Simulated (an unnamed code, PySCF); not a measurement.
trans-dichloroethylene cation (C2H2Cl2), SMILES Cl/C=C/Cl (connectivity only; charge and spin as stated), charge +1, multiplicity 2. Atoms are numbered in the order given.

```xyz
6

Cl    -0.0139     2.0997     0.0000
C      0.4730     0.5169     0.0000
C     -0.4730    -0.5169     0.0000
Cl     0.0139    -2.0997     0.0000
H      1.5539     0.3182     0.0000
H     -1.5540    -0.3182     0.0000
```
Charge +1, spin multiplicity 2.

Geometry: r2SCAN-D4/def2-SVP. The spin state was assumed, not searched.

Two levels are set side by side: PBE-D3(BJ)/def2-SVP (unnamed code) and r2SCAN-D4/def2-SVP (PySCF). Each level has its own optimised geometry; the coordinates shown are those of the second. Frequencies come from the Hessian of PySCF at each geometry. Differences are taken from unrounded values.

| quantity | r2SCAN-D4 |
|---|---|
| mean bond length (Å) | 1.382 |
| bond Cl1–C2 (Å) | 1.656 |
| bond C2–C3 (Å) | 1.401 |
| bond C3–Cl4 (Å) | 1.656 |
| bond C2–H5 (Å) | 1.099 |
| bond C3–H6 (Å) | 1.099 |
| highest harmonic wavenumber (cm⁻¹) | 3181 |
| mean harmonic wavenumber (cm⁻¹) | 1225 |
| zero-point energy (kcal/mol) | 21.02 |

What does PBE-D3(BJ) give, and how far is it from r2SCAN-D4? (The exact figures need the calculation; the answer reports its results.)


```
quantity                            PBE-D3(BJ)  PBE-D3(BJ) minus r2SCAN-D4
----------------------------------  ----------  --------------------------
mean bond length (Å)                     1.389                       0.007
bond Cl1–C2 (Å)                          1.664                       0.009
bond C2–C3 (Å)                           1.404                       0.003
bond C3–Cl4 (Å)                          1.664                       0.009
bond C2–H5 (Å)                           1.106                       0.007
bond C3–H6 (Å)                           1.106                       0.007
highest harmonic wavenumber (cm⁻¹)        3113                         -68
mean harmonic wavenumber (cm⁻¹)           1195                         -31
zero-point energy (kcal/mol)             20.49                       -0.53
```
